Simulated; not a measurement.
Reaction (ligand exchange at a B–O bond): `COB(O)Cl` + `O=C/C=C\O` → `O[B-]1(Cl)OC=CC=[O+]1` + CH₃OH

Calculated with an electronic-structure code (gas phase, PBE0-D4/def2-TZVP geometries, no zero-point term in ΔE). CCSD(T)/CBS is the MP2 limit (def2-TZVPP, def2-QZVPP) plus CCSD(T) − MP2 in def2-TZVPP, frozen cores. This one scheme is used for every species. One conformer a species, not always the lowest.

```csv
species,CCSD(T)/CBS(def2) energy (Eh)
`COB(O)Cl`,-675.52166
`O=C/C=C\O`,-266.88308
`O[B-]1(Cl)OC=CC=[O+]1`,-826.78476
CH₃OH,-115.61712
```

Q: Work out ΔE.

A: ΔE = (-826.78476) + (-115.61712) − (-675.52166) − (-266.88308) = 0.00286 Eh = +1.8 kcal/mol.

Largest T1 diagnostic among the species: 0.018.

From PBE to PBE0 (25 % exact exchange), in def2-TZVPP and without D4, ΔE moves by −2.3 kcal/mol. The D4 term adds −2.3 kcal/mol with B3LYP and −1.3 kcal/mol with PBE0; it sums over pairs of atoms, weighted by their polarisabilities, and B3LYP, whose exchange is more repulsive, gets the larger term.

B3LYP here is the variant with VWN-RPA as its local correlation; programs differ in this.

Wall times of runs on species here (6 to 12 atoms): PBE0-D4/def2-TZVPP single point (4 runs), 1.2 to 4.3 s each; PBE0-D4/def2-TZVP vibrational analysis (3 runs), 29 s to 2.8 min each. They ran on 2 to 8 threads of AMD EPYC 7B13 or AMD EPYC 7R13 (where recorded). Some hosts were shared with other jobs. The program was a development build.
